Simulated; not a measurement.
Coupled-cluster diagnostics for the cluster Be2Te2.

Geometry of the singlet (PBE0-D4/def2-TZVP):

Cartesian coordinates in Å:
```
Be -0.332 -0.687 -0.228
Be 1.151 1.941 0.939
Te -0.184 1.532 -0.758
Te -0.635 -2.786 0.047
```

In the def2 sets Te takes a core potential; there is no spin–orbit coupling. Correlated methods freeze 8 core orbitals; core or outer-core shells of Te are correlated, in sets that lack core-valence functions. Another isomer (singlet) lies 3.16 eV lower at PBE0-D4/def2-TZVP; other spin states weren't run for this one.

Q: Estimate the CCSD(T) correlation energy, the shares of MP2 and (T), T1 and the reference's ⟨S²⟩ for: charge 0, singlet, own geometry in def2-TZVPP; and the rough time on 4 threads of Arm Neoverse V1 on a shared host.

A: 
| state | basis | correlation (eV) | MP2 share (%) | (T) share (%) | T1 | ⟨S²⟩ (pure) | wall time | remarks |
| --- | --- | --- | --- | --- | --- | --- | --- | --- |
| charge 0, singlet, own geometry | def2-TZVPP | -28.204 | 101.3 | 3.2 | 0.056 | 0.00 (0.00) | 56 s | flagged by the program, large T1, restricted SCF unstable |
Customary marks for T1 are 0.02 (closed shells), 0.045 (open shells) and about 0.05 (3d metals). T1 exceeds 0.02 in 1 of 1 rows and 0.045 in 1; the higher it lies, the less the single-reference result can be trusted.
